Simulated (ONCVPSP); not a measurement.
# Pseudopotential generation for curium (Cm): ONCV, PBE, scalar-relativistic.

Input for ONCVPSP 4.0.1:

```
# ATOM AND REFERENCE CONFIGURATION
# atsym  z   nc   nv     iexc    psfile
  Cm 96.00   12    6        4      upf
#
#   n    l    f
    1    0    2.00
    2    0    2.00
    2    1    6.00
    3    0    2.00
    3    1    6.00
    3    2   10.00
    4    0    2.00
    4    1    6.00
    4    2   10.00
    4    3   14.00
    5    0    2.00
    5    1    6.00
    5    2   10.00
    5    3    7.00
    6    0    2.00
    6    1    6.00
    6    2    1.50
    7    0    1.50
#
# PSEUDOPOTENTIAL AND OPTIMIZATION
# lmax
    3
#
#   l,   rc,      ep,       ncon, nbas, qcut
    0    1.80    0.00    4    7    5.60
    1    2.70    0.00    3    6    4.60
    2    1.60    0.00    4    9    8.00
    3    1.40    0.00    4    9   13.30
#
# LOCAL POTENTIAL
# lloc, lpopt,  rc(5),   dvloc0
    4    5    0.90    0.00
#
# VANDERBILT-KLEINMAN-BYLANDER PROJECTORs
# l, nproj, debl
    0    2    1.00
    1    2    3.30
    2    2    3.90
    3    2    3.00
#
# MODEL CORE CHARGE
# icmod, fcfact, rcfact
    3    4.25    1.60
#
# LOG DERIVATIVE ANALYSIS
# epsh1, epsh2, depsh
   -6.00    5.00    0.04
#
# OUTPUT GRID
# rlmax, drl
    6.00    0.01
#
# TEST CONFIGURATIONS
# ncnf
    4
# nvcnf
#   n    l    f
    6
    5    2   10.00
    5    3    7.00
    6    0    2.00
    6    1    6.00
    6    2    1.00
    7    0    2.00
#
    6
    5    2   10.00
    5    3    7.00
    6    0    2.00
    6    1    6.00
    6    2    1.00
    7    0    1.00
#
    6
    5    2   10.00
    5    3    7.00
    6    0    2.00
    6    1    6.00
    6    2    1.00
    7    0    0.00
#
    7
    5    2   10.00
    5    3    7.00
    6    0    2.00
    6    1    6.00
    6    2    1.00
    7    0    0.00
    7    1    1.00
#
```

Command:

```bash
oncvpsp.x < Cm.dat > Cm.out
```

The program printed (shortened: citation, most of the input echo, consistency checks and plot data are left out):

```
ONCVPSP  (Optimized Norm-Conservinng Vanderbilt PSeudopotential)
scalar-relativistic version 4.0.1

#   n    l    f        energy (Ha)
    1    0    2.00    -4.7401313E+03
    2    0    2.00    -9.0108207E+02
    2    1    6.00    -7.3587255E+02
    3    0    2.00    -2.3070535E+02
    3    1    6.00    -1.8535364E+02
    3    2   10.00    -1.4881882E+02
    4    0    2.00    -6.0341324E+01
    4    1    6.00    -4.5567998E+01
    4    2   10.00    -3.1672614E+01
    4    3   14.00    -1.7269887E+01
    5    0    2.00    -1.3742222E+01
    5    1    6.00    -9.0811277E+00
    5    2   10.00    -4.4338651E+00
    5    3    7.00    -2.3536673E-01
    6    0    2.00    -2.0445495E+00
    6    1    6.00    -9.3979415E-01
    6    2    1.50    -6.6365528E-02
    7    0    1.50    -1.6121537E-01

Reference configufation results
  iterations    29
  all-electron total energy (Ha)   -3.12256092D+04

Begin loop to  construct optimized pseudo wave functions
and semi-local pseudopoentials for all angular momenta

Calculating optimized projector #   1

 for l=   0

    Fraction of norm inside rc  0.860045
    Optimizing pswf for qcut=   5.60 a_B^-1,  ecut=  15.70 Ha
    Residual kinetic energy error=  3.48D-04 Ha

    Energy error per electron        Cutoff
         Ha          eV             Ha
         0.01000     0.27211       11.39
         0.00100     0.02721       14.33
         0.00010     0.00272       31.09
         0.00001     0.00027       41.43

Calculating optimized projector #   2

 for l=   0

    Fraction of norm inside rc  0.042299
    Optimizing pswf for qcut=   5.60 a_B^-1,  ecut=  15.70 Ha
    Residual kinetic energy error=  1.23D-04 Ha

    Energy error per electron        Cutoff
         Ha          eV             Ha
         0.01000     0.27211        9.22
         0.00100     0.02721       13.02
         0.00010     0.00272       16.53
         0.00001     0.00027       35.99

   Wellstate for l =  1  n =  9
     eigenvalue =   2.3602
     asymptotic potential =   2.8602
     half-point radius =  4.8112

Calculating optimized projector #   1

 for l=   1

    Fraction of norm inside rc  0.945765
    Optimizing pswf for qcut=   4.60 a_B^-1,  ecut=  10.57 Ha
    Residual kinetic energy error=  3.99D-07 Ha

    Energy error per electron        Cutoff
         Ha          eV             Ha
         0.01000     0.27211        4.55
         0.00100     0.02721        5.99
         0.00010     0.00272        7.11
         0.00001     0.00027        8.33

Calculating optimized projector #   2

 for l=   1

    Fraction of norm inside rc  0.172910
    Optimizing pswf for qcut=   4.60 a_B^-1,  ecut=  10.57 Ha
    Residual kinetic energy error=  2.13D-05 Ha

    Energy error per electron        Cutoff
         Ha          eV             Ha
         0.01000     0.27211        4.91
         0.00100     0.02721        5.56
         0.00010     0.00272        6.58
         0.00001     0.00027       21.35

Calculating optimized projector #   1

 for l=   2

    Fraction of norm inside rc  0.990136
    Optimizing pswf for qcut=   8.00 a_B^-1,  ecut=  31.99 Ha
    Residual kinetic energy error=  1.08D-03 Ha

    Energy error per electron        Cutoff
         Ha          eV             Ha
         0.01000     0.27211       27.56
         0.00100     0.02721       32.79
         0.00010     0.00272      112.65
         0.00001     0.00027      141.09

Calculating optimized projector #   2

 for l=   2

    Fraction of norm inside rc  0.081884
    Optimizing pswf for qcut=   8.00 a_B^-1,  ecut=  31.99 Ha
    Residual kinetic energy error=  7.70D-04 Ha

    Energy error per electron        Cutoff
         Ha          eV             Ha
         0.01000     0.27211       25.34
         0.00100     0.02721       31.32
         0.00010     0.00272       71.75
         0.00001     0.00027      146.63

   Wellstate for l =  3  n =  7
     eigenvalue =   2.7646
     asymptotic potential =   3.2646
     half-point radius =  3.3286

Calculating optimized projector #   1

 for l=   3

    Fraction of norm inside rc  0.698609
    Optimizing pswf for qcut=  13.30 a_B^-1,  ecut=  88.49 Ha
    Residual kinetic energy error=  1.03D-07 Ha

    Energy error per electron        Cutoff
         Ha          eV             Ha
         0.01000     0.27211       51.48
         0.00100     0.02721       62.06
         0.00010     0.00272       70.53
         0.00001     0.00027       77.45

Calculating optimized projector #   2

 for l=   3

    Fraction of norm inside rc  0.071858
    Optimizing pswf for qcut=  13.30 a_B^-1,  ecut=  88.49 Ha
    Residual kinetic energy error=  1.74D-07 Ha

    Energy error per electron        Cutoff
         Ha          eV             Ha
         0.01000     0.27211       48.35
         0.00100     0.02721       60.83
         0.00010     0.00272       70.42
         0.00001     0.00027       78.34

Construct Vanderbilt / Kleinmman-Bylander projectors

B matrix Hermiticity error, ll=   0
   1   2    2.1285E-04

  Orthonormal projector coefficients  1.9185E+01  1.8264E+00

B matrix Hermiticity error, ll=   1
   1   2    3.3496E-04

  Orthonormal projector coefficients  1.5371E+01  1.0881E+00

B matrix Hermiticity error, ll=   2
   1   2    8.0796E-04

  Orthonormal projector coefficients  1.7809E+01 -2.9670E+00

B matrix Hermiticity error, ll=   3
   1   2   -5.7673E-04

  Orthonormal projector coefficients  4.5592E+00 -2.7437E+00

Model core correction analysis
  based on d2Exc/dn_idn_j

d2excae - all-electron derivatives

   -2.568698D-02   -1.562784D-02   -8.308376D-03   -4.016569D-03
   -7.632392D-04   -6.574553D-04
   -1.562789D-02   -1.568892D-02   -1.533951D-02   -1.141031D-02
   -3.735783D-03   -1.947416D-03
   -8.308282D-03   -1.533934D-02   -2.233024D-02   -1.757460D-02
   -4.144310D-03   -1.313842D-03
   -4.016527D-03   -1.141012D-02   -1.757455D-02   -1.971660D-02
   -8.667333D-03   -3.144909D-03
   -7.632376D-04   -3.735632D-03   -4.144203D-03   -8.667179D-03
   -1.626330D-02   -1.740164D-02
   -6.574571D-04   -1.947075D-03   -1.313617D-03   -3.144046D-03
   -1.739930D-02   -2.393326D-02

d2excps - pseudofunction derivatives with no core correction

   -3.453959D-02   -2.106806D-02   -1.339216D-02   -8.137149D-03
   -1.170462D-03   -1.110413D-03
   -2.106827D-02   -1.779462D-02   -1.692393D-02   -1.322158D-02
   -4.067097D-03   -2.046912D-03
   -1.339218D-02   -1.692376D-02   -2.143070D-02   -1.722462D-02
   -4.348401D-03   -1.192470D-03
   -8.137197D-03   -1.322145D-02   -1.722465D-02   -1.777485D-02
   -8.417886D-03   -3.220769D-03
   -1.170475D-03   -4.066941D-03   -4.348294D-03   -8.417699D-03
   -1.637194D-02   -1.743181D-02
   -1.110427D-03   -2.046567D-03   -1.192238D-03   -3.219904D-03
   -1.742948D-02   -2.394329D-02

rms 2nd derivative error    2.610328E-03

rmatch, rhocmatch    0.6835   44.2044

Teter function model core charge with specified parameters

d2excps - pseudofunction derivatives with core correction

   -2.263596D-02   -1.488338D-02   -1.063858D-02   -6.431822D-03
   -7.341240D-04   -8.237576D-04
   -1.488341D-02   -1.431996D-02   -1.509212D-02   -1.213244D-02
   -3.867104D-03   -1.872821D-03
   -1.063853D-02   -1.509199D-02   -2.005607D-02   -1.643718D-02
   -4.279537D-03   -1.082268D-03
   -6.431811D-03   -1.213231D-02   -1.643716D-02   -1.731102D-02
   -8.361570D-03   -3.158309D-03
   -7.341200D-04   -3.866947D-03   -4.279420D-03   -8.361374D-03
   -1.634103D-02   -1.742497D-02
   -8.237603D-04   -1.872473D-03   -1.082031D-03   -3.157444D-03
   -1.742264D-02   -2.393233D-02

rms 2nd derivative error    1.178164E-03

Pseudoatom total energy -316.252166

Diagnostic tests using Vanderbilt-Kleinman-Bylander pseudopotentials
  1 or more projectors used as specified by nproj input data

   l    rcore       rmatch      e in        delta e   norm test  slope test

   0   1.8013316   1.8560239  -2.0445495  -0.0000028   1.0001705   1.0001754
   0   1.8013316   1.8560239  -0.1612154   0.0000036   1.0000550   1.0000487

   1   2.7055549   2.7877014  -0.9397942   0.0000010   1.0000948   1.0000943
   1   2.7055549   2.7877014   2.3602058   0.0000272   1.0001777   1.0001777

   2   1.6078000   1.6566163  -4.4338651  -0.0000052   1.0004220   1.0004083
   2   1.6078000   1.6566163  -0.0663655   0.0000119   1.0000802   1.0000631

   3   1.4011301   1.4436715  -0.2353667  -0.0000240   1.0002145   1.0001610
   3   1.4011301   1.4436715   2.7646333  -0.0000187   1.0005508   1.0005508

 Testing for bound ghosts
   n   l    E NL Schr. Eq   E Basis Diag.   E Cutoff

       0                      -22.035461     58.42  WARNING - GHOST(-)
   1   0       -2.044552       -2.044545     58.42
   2   0       -0.161212       -0.085091     58.42

       1                       -6.525167     21.40  WARNING - GHOST(-)
   2   1       -0.939793       -0.939749     21.40

   3   2       -4.433870       -4.433860    173.03
   4   2       -0.066354       -0.004213    173.03

   4   3       -0.235391       -0.232236    251.42

 Testing for highly-localized positive-energy ghosts
       l    <radius>/rc     E Basis Diag.   E Cutoff

       2        0.931496       23.404059    173.03  WARNING - GHOST(+)

Test configuration 0

   n   l     f        eae           eps        diff
   1   0  2.0000-4740.13125140
   2   0  2.0000 -901.08206885
   2   1  6.0000 -735.87254949
   3   0  2.0000 -230.70535303
   3   1  6.0000 -185.35363625
   3   2 10.0000 -148.81881775
   4   0  2.0000  -60.34132372
   4   1  6.0000  -45.56799805
   4   2 10.0000  -31.67261438
   4   3 14.0000  -17.26988701
   5   0  2.0000  -13.74222170
   5   1  6.0000   -9.08112771
   5   2 10.0000   -4.43386505   -4.43387023   -5.17D-06
   5   3  7.0000   -0.23536673   -0.23539072   -2.40D-05
   6   0  2.0000   -2.04454953   -2.04455229   -2.76D-06
   6   1  6.0000   -0.93979415   -0.93979316    9.91D-07
   6   2  1.5000   -0.06636553   -0.06635359    1.19D-05
   7   0  1.5000   -0.16121537   -0.16121178    3.59D-06

    Total energies and differences
      AE_ref= -3.12256092D+04  AE_tst= -3.12256092D+04  dif=  0.00D+00
      PS_ref= -3.16252166D+02  PS_tst= -3.16252166D+02  dif=  1.14D-13
      PSP excitation error= -1.14D-13

Test configuration 1

   n   l     f        eae           eps        diff
   1   0  2.0000-4740.14456048
   2   0  2.0000 -901.09617575
   2   1  6.0000 -735.88666350
   3   0  2.0000 -230.71916130
   3   1  6.0000 -185.36743884
   3   2 10.0000 -148.83270103
   4   0  2.0000  -60.35510509
   4   1  6.0000  -45.58179679
   4   2 10.0000  -31.68643659
   4   3 14.0000  -17.28367390
   5   0  2.0000  -13.75614870
   5   1  6.0000   -9.09517914
   5   2 10.0000   -4.44826456   -4.44838769   -1.23D-04
   5   3  7.0000   -0.24988151   -0.24982758    5.39D-05
   6   0  2.0000   -2.05989006   -2.05969959    1.90D-04
   6   1  6.0000   -0.95364642   -0.95353962    1.07D-04
   6   2  1.0000   -0.07374954   -0.07375362   -4.08D-06
   7   0  2.0000   -0.16635620   -0.16634539    1.08D-05

    Total energies and differences
      AE_ref= -3.12256092D+04  AE_tst= -3.12256561D+04  dif= -4.68D-02
      PS_ref= -3.16252166D+02  PS_tst= -3.16299047D+02  dif= -4.69D-02
      PSP excitation error=  5.88D-05

Test configuration 2

   n   l     f        eae           eps        diff
   1   0  2.0000-4740.38169311
   2   0  2.0000 -901.33230017
   2   1  6.0000 -736.12279464
   3   0  2.0000 -230.95495246
   3   1  6.0000 -185.60323064
   3   2 10.0000 -149.06846491
   4   0  2.0000  -60.59098764
   4   1  6.0000  -45.81767896
   4   2 10.0000  -31.92229946
   4   3 14.0000  -17.51950372
   5   0  2.0000  -13.99198447
   5   1  6.0000   -9.33104959
   5   2 10.0000   -4.68413929   -4.68418781   -4.85D-05
   5   3  7.0000   -0.48560175   -0.48557013    3.16D-05
   6   0  2.0000   -2.29636862   -2.29627591    9.27D-05
   6   1  6.0000   -1.18986085   -1.18966659    1.94D-04
   6   2  1.0000   -0.28776700   -0.28775397    1.30D-05
   7   0  1.0000   -0.36333840   -0.36332272    1.57D-05

    Total energies and differences
      AE_ref= -3.12256092D+04  AE_tst= -3.12253936D+04  dif=  2.16D-01
      PS_ref= -3.16252166D+02  PS_tst= -3.16036442D+02  dif=  2.16D-01
      PSP excitation error= -8.52D-05

Test configuration 3

   n   l     f        eae           eps        diff
   1   0  2.0000-4740.65808961
   2   0  2.0000 -901.60723908
   2   1  6.0000 -736.39774501
   3   0  2.0000 -231.22917734
   3   1  6.0000 -185.87745222
   3   2 10.0000 -149.34267322
   4   0  2.0000  -60.86531688
   4   1  6.0000  -46.09200579
   4   2 10.0000  -32.19659781
   4   3 14.0000  -17.79373307
   5   0  2.0000  -14.26617465
   5   1  6.0000   -9.60530148
   5   2 10.0000   -4.95844782   -4.95830155    1.46D-04
   5   3  7.0000   -0.75912381   -0.75904254    8.13D-05
   6   0  2.0000   -2.57127841   -2.57123648    4.19D-05
   6   1  6.0000   -1.46269050   -1.46230477    3.86D-04
   6   2  1.0000   -0.53375787   -0.53368868    6.92D-05

    Total energies and differences
      AE_ref= -3.12256092D+04  AE_tst= -3.12249220D+04  dif=  6.87D-01
      PS_ref= -3.16252166D+02  PS_tst= -3.15564644D+02  dif=  6.88D-01
      PSP excitation error= -3.18D-04

Test configuration 4

   n   l     f        eae           eps        diff
   1   0  2.0000-4740.43811741
   2   0  2.0000 -901.38816554
   2   1  6.0000 -736.17863092
   3   0  2.0000 -231.01060969
   3   1  6.0000 -185.65888377
   3   2 10.0000 -149.12411513
   4   0  2.0000  -60.64678636
   4   1  6.0000  -45.87347978
   4   2 10.0000  -31.97809046
   4   3 14.0000  -17.57526358
   5   0  2.0000  -14.04783360
   5   1  6.0000   -9.38693032
   5   2 10.0000   -4.74006772   -4.73898348    1.08D-03
   5   3  7.0000   -0.54130981   -0.54045043    8.59D-04
   6   0  2.0000   -2.35318328   -2.35240607    7.77D-04
   6   1  6.0000   -1.24537528   -1.24436389    1.01D-03
   6   2  1.0000   -0.33017483   -0.32977446    4.00D-04
   7   1  1.0000   -0.22985842   -0.23025893   -4.01D-04

    Total energies and differences
      AE_ref= -3.12256092D+04  AE_tst= -3.12252291D+04  dif=  3.80D-01
      PS_ref= -3.16252166D+02  PS_tst= -3.15872544D+02  dif=  3.80D-01
      PSP excitation error=  5.15D-04
```

Note: ghosts flagged at negative energy: s at -599.6 eV, p at -177.6 eV; GHOST(+) flags only above 600 eV. A true bound ghost makes a file unfit for plane-wave use.

The run took about 9.4 s on one core of a shared server CPU.
